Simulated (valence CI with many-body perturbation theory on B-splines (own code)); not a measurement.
Cf XVIII: E2, M1 decay

Calculated by valence CI with perturbative core correlation (CI+MBPT): three valence electrons over a frozen Dirac-Fock core [Xe] 4f14 5d10, a basis of 8 s, 8 p, 9 d, 9 f, 6 g, 3 h, 2 i functions for each j, with the one-electron correlation potential Σ1, the two-electron term Σ2, the three-electron term Σ3, Breit, model QED; selected CI, second order for the rest (own B-spline code, finite nucleus).

No measured levels were compared; by estimate terms of the open shell hold to a few per cent of their energy, and close levels can change places; configurations with another count of f electrons can be misplaced by thousands of cm⁻¹. Core correlation moves these levels by up to 21000 cm⁻¹, and in measured spectra 5 to 20 % of such shifts remained as error; rates that hang on mixing are uncertain with them.

Lines 1 to 30 of 30 in falling wavelength, among levels below 59.312 eV, chosen from the decays that carry over 1 % of a level's rate. Wavelengths and rates use the calculated energies, so an error of 5000 cm⁻¹ moves a line at 9649 Å by 48 % and its rate by three times that or more. Electric multipoles are in the length gauge, E1 and E2 with the static RPA response of the core. S is in atomic units (e²a₀⁴ for E2 and M2, e²a₀⁶ for E3), for M1 in squared Bohr magnetons. Weak lines are less certain than strong ones. Lines between different terms over intervals too small for the method are left out, as are lines whose strength nearly cancels. Where a level lies close to another of its J and parity, the split of strength between their lines is uncertain.

Levels are named by their leading jj configuration (3d3/2^4 stands for four electrons in 3d with j = 3/2), which in mixed levels can hold well under half, so a name can repeat and another be missing. Letters in brackets count levels of one name in rising energy.

| λ vac (Å) | Upper | Lower | Type | A (s⁻¹) | S (a.u.) |
| --- | --- | --- | --- | --- | --- |
| 9649 | (5f5/2 5f7/2 6s) J=13/2 | (5f5/2 5f7/2 6s) J=11/2 [b] | M1 | 3.99e+00 | 1.86e+00 |
| 7972 | (5f7/2^2 6s) J=13/2 | (5f5/2 5f7/2 6s) J=11/2 [a] | M1 | 5.32e+01 | 1.40e+01 |
| 7422 | (5f5/2 5f7/2 6s) J=11/2 [b] | (5f7/2^2 6s) J=13/2 | M1 | 6.56e+00 | 1.19e+00 |
| 7151 | (5f7/2^2 6s) J=11/2 | (5f5/2 5f7/2 6s) J=11/2 [b] | M1 | 1.86e+01 | 3.02e+00 |
| 6870 | (5f5/2 5f7/2 6s) J=11/2 [b] | (5f5/2 5f7/2 6s) J=9/2 [b] | M1 | 1.96e+01 | 2.82e+00 |
| 6667 | (5f5/2 5f7/2 6s) J=11/2 [a] | (5f5/2^2 6s) J=9/2 | M1 | 1.16e+02 | 1.53e+01 |
| 4757 | (5f7/2 6s^2) J=7/2 | (5f5/2 6s^2) J=5/2 | M1 | 1.08e+02 | 3.44e+00 |
| 4547 | (6s^2 6p1/2) J=1/2 | (5f5/2 6s^2) J=5/2 | E2 | 2.32e-01 | 8.05e-01 |
| 4324 | (5f5/2 5f7/2 6s) J=11/2 [b] | (5f5/2 5f7/2 6s) J=9/2 [a] | M1 | 1.49e+01 | 5.37e-01 |
| 4195 | (5f5/2 5f7/2 6s) J=13/2 | (5f7/2^2 6s) J=13/2 | M1 | 3.93e+01 | 1.50e+00 |
| 3504 | (5f7/2^2 6s) J=11/2 | (5f5/2 5f7/2 6s) J=9/2 [b] | M1 | 1.15e+02 | 2.20e+00 |
| 2749 | (5f5/2 5f7/2 6s) J=13/2 | (5f5/2 5f7/2 6s) J=11/2 [a] | M1 | 1.12e+02 | 1.20e+00 |
| 2695 | (5f7/2^2 6s) J=11/2 | (5f5/2 5f7/2 6s) J=9/2 [a] | M1 | 7.20e+01 | 6.27e-01 |
| 2500 | (5f7/2^2 6s) J=11/2 | (5f5/2 5f7/2 6s) J=11/2 [a] | M1 | 1.69e+01 | 1.18e-01 |
| 2438 | (5f5/2 5f7/2 6s) J=11/2 [b] | (5f5/2^2 6s) J=9/2 | M1 | 2.43e+00 | 1.57e-02 |
| 1818 | (5f7/2^2 6s) J=11/2 | (5f5/2^2 6s) J=9/2 | M1 | 1.84e+01 | 4.92e-02 |
| 517.5 | (5f7/2 6s 6p3/2) J=11/2 | (5f7/2 6s 6p1/2) J=7/2 [b] | E2 | 1.51e+03 | 5.99e-01 |
| 501.5 | (5f7/2 6s 6p3/2) J=11/2 | (5f7/2 6s 6p1/2) J=9/2 | M1 | 6.54e+04 | 3.67e+00 |
| 501.5 | (5f7/2 6s 6p3/2) J=11/2 | (5f7/2 6s 6p1/2) J=9/2 | E2 | 4.96e+03 | 1.69e+00 |
| 476.3 | (5f7/2 6s 6p3/2) J=11/2 | (5f7/2^2 6s) J=9/2 | M1 | 1.04e+04 | 5.01e-01 |
| 476.3 | (5f7/2 6s 6p3/2) J=11/2 | (5f7/2^2 6s) J=9/2 | E2 | 2.22e+03 | 5.84e-01 |
| 471.4 | (5f5/2 6s 6p3/2) J=9/2 | (5f5/2 6s 6p1/2) J=7/2 | M1 | 5.45e+04 | 2.12e+00 |
| 463.1 | (5f7/2 6s 6p3/2) J=11/2 | (5f7/2 6s 6p1/2) J=7/2 [a] | E2 | 1.46e+04 | 3.34e+00 |
| 449.1 | (6s^2 6p3/2) J=3/2 | (6s^2 6p1/2) J=1/2 | M1 | 9.22e+04 | 1.24e+00 |
| 449.1 | (6s^2 6p3/2) J=3/2 | (6s^2 6p1/2) J=1/2 | E2 | 2.71e+04 | 1.77e+00 |
| 447.2 | (6s^2 6p3/2) J=3/2 | (5f7/2 6s^2) J=7/2 | E2 | 2.15e+04 | 1.37e+00 |
| 445.2 | (5f7/2 6s 6p3/2) J=11/2 | (5f7/2^2 6s) J=13/2 | E2 | 1.13e+04 | 2.12e+00 |
| 426.9 | (5f7/2 6s 6p3/2) J=11/2 | (5f5/2 5f7/2 6s) J=9/2 [a] | M1 | 5.16e+03 | 1.79e-01 |
| 421.7 | (5f7/2 6s 6p3/2) J=11/2 | (5f5/2 5f7/2 6s) J=11/2 [a] | E2 | 2.14e+03 | 3.06e-01 |
| 408.7 | (6s^2 6p3/2) J=3/2 | (5f5/2 6s^2) J=5/2 | E2 | 5.23e+03 | 2.13e-01 |

Time and hardware: the run behind this took 6.9 min of wall time on one thread of Intel Xeon Platinum 8259CL (Skylake/Cascade Lake). The host was shared, so the time is rough.
